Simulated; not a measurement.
## A basis-limit estimate, worked out

An elementary step of CH13FO3Si4, closed shell (CH₁₂O₃Si₄ ([CH3][Si]([O][SiH3])([O][SiH3])[O][SiH3]) + HF → CH₉FO₂Si₃ ([CH3][Si]([F])([O][SiH3])[O][SiH3]) + SiH₄O ([OH][SiH3]); bonds formed: Si1–F10, O2–H9; bonds broken: Si1–O2, H9–F10). “Start” is the structure reached by relaxing down from the saddle towards the reactants; PBE0-D4/def2-TZVP structures. The saddle:

| atom | x (Å) | y (Å) | z (Å) |
| --- | --- | --- | --- |
| Si1 | -0.0498 | 0.1621 | 0.4264 |
| O2 | 1.1452 | -0.7232 | -0.6503 |
| Si3 | 2.7122 | -1.3340 | -0.6142 |
| O4 | -0.2275 | 1.7528 | 0.1301 |
| Si5 | -0.9498 | 2.6620 | -1.0392 |
| O6 | -1.2872 | -0.7303 | 0.9931 |
| Si7 | -2.6614 | -1.3821 | 0.3583 |
| C8 | 1.0949 | 0.1858 | 1.8987 |
| H9 | 0.4283 | -0.6815 | -1.4154 |
| F10 | -0.8169 | -0.1382 | -1.3773 |
| H11 | 2.7873 | -2.3625 | 0.4441 |
| H12 | 2.9382 | -1.9172 | -1.9543 |
| H13 | 3.6447 | -0.2195 | -0.3452 |
| H14 | -0.2270 | 2.5389 | -2.3302 |
| H15 | -2.3770 | 2.3009 | -1.2156 |
| H16 | -0.8601 | 4.0714 | -0.5785 |
| H17 | -3.5007 | -0.3592 | -0.3100 |
| H18 | -3.4141 | -1.9516 | 1.5057 |
| H19 | -2.3400 | -2.4796 | -0.5886 |
| H20 | 2.0183 | 0.7353 | 1.6954 |
| H21 | 1.3487 | -0.8216 | 2.2397 |
| H22 | 0.5939 | 0.6915 | 2.7271 |

Basis: def2-TZVPP and def2-QZVPP; cores frozen in the correlated methods.

Energies in eV:

| quantity | saddle | start |
| --- | --- | --- |
| Hartree–Fock, triple zeta (X = 3) | -41515.75155 | -41517.53198 |
| Hartree–Fock, quadruple zeta (X = 4) | -41517.26654 | -41519.06423 |
| MP2 correlation, X = 3 | -45.21787 | -44.70549 |
| MP2 correlation, X = 4 | -48.83184 | -48.30612 |
| CCSD(T) correlation, X = 3 | -49.01732 | -48.52181 |

(1) Work out the barrier at the basis limit: extrapolate Hartree–Fock as E(X) = E∞ + A exp(−7.88 √X) and the MP2 correlation as E(X) = E∞ + B X^−2.97 (the exponents that Neese and Valeev fitted for def2-TZVPP and QZVPP), then add CCSD(T) − MP2 in triple zeta.

T1 diagnostic: at most 0.013.

Results:

(1) Each step is linear, so take the differences first (saddle − start): Hartree–Fock 1.78043 (X = 3) and 1.79769 (X = 4); MP2 correlation -0.51238 and -0.52572; CCSD(T) correlation -0.49551.
Two points give E∞ = E(4) + w [E(4) − E(3)], with w = 1/(exp(7.88 (2 − √3)) − 1) = 0.1377 for Hartree–Fock and w = 1/((4/3)^2.97 − 1) = 0.7407 for the correlation.
Hartree–Fock: 1.79769 + 0.1377 × 0.01726 = 1.8001 eV.
MP2 correlation: -0.52572 + 0.7407 × (-0.01334) = -0.5356 eV.
CCSD(T) − MP2: -0.49551 − (-0.51238) = 0.0169 eV.
Sum: 1.8001 + (-0.5356) + 0.0169 = 1.2814 eV, or 29.55 kcal/mol. Plain CCSD(T) in triple zeta gives 1.2849 eV, so the larger basis shifts the result by -0.0035 eV.

Steps of this kind, hydrogen fluoride cutting a network bond, underlie vapour etching and the fluorination step of atomic layer etching. Here a small cluster stands in for the surface site.

Labels in which every atom is bracketed show which atoms are joined, not bond orders.

For scale, one of the runs: CCSD(T)/def2-TZVPP, 505 basis functions, launched by `dft run in.yaml --threads 5 --pin off --events-out ev --progress --plain --max-ram 66560MiB --backend cuda --devices 0, --max-vram 37GiB`. The run took 64 s on 5 CPU threads of an AMD EPYC 7R13 and a share of one NVIDIA H100 (shared host), with 2.4 GiB of host memory at its peak.
